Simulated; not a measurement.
Ionisation of the actinium ion Ac+, [Rn] 7s2, to [Rn] 7s1 as the strength of local exchange is varied. Calculated with a radial shooting solver on a logarithmic mesh with Libxc functionals: scalar-relativistic Kohn-Sham, Slater X-alpha exchange (alpha = 2/3 is LDA exchange), no correlation, spin-polarised, spherical densities, point nucleus.

| alpha | E(Ac+) (hartree) | exchange (hartree) | IE (eV) | -e of the level emptied (eV) | <r> of it (bohr) |
|---|---|---|---|---|---|
| 0.582 | -25627.3159 | -367.8083 | 10.409 | 8.024 (7s) | 4.057 |
| 0.596 | -25636.2306 | -376.7851 | 10.488 | 8.107 (7s) | 4.043 |
| 0.63 | -25657.8934 | -398.6113 | 10.681 | 8.309 (7s) | 4.010 |
| 0.667 | -25681.4882 | -422.4039 | 10.893 | 8.531 (7s) | 3.975 |
| 0.682 | -25691.0597 | -432.0616 | 10.979 | 8.622 (7s) | 3.961 |
| 0.805 | -25769.6790 | -511.5173 | 11.700 | 9.385 (7s) | 3.850 |
| 0.834 | -25788.2497 | -530.3190 | 11.873 | 9.569 (7s) | 3.825 |
| 0.915 | -25840.1891 | -582.9716 | 12.364 | 10.091 (7s) | 3.757 |

NIST Atomic Spectra Database: 11.75 +/- 0.03 eV (semi-empirical). The Delta-SCF value meets it near alpha = 0.81.

Beside tabulated values, note that scalar-relativistic runs lack spin-orbit coupling.

Timing: 16 timed runs behind this needed 0.44 to 0.66 s of wall time each (median 0.46 s), on one thread (processor not recorded).
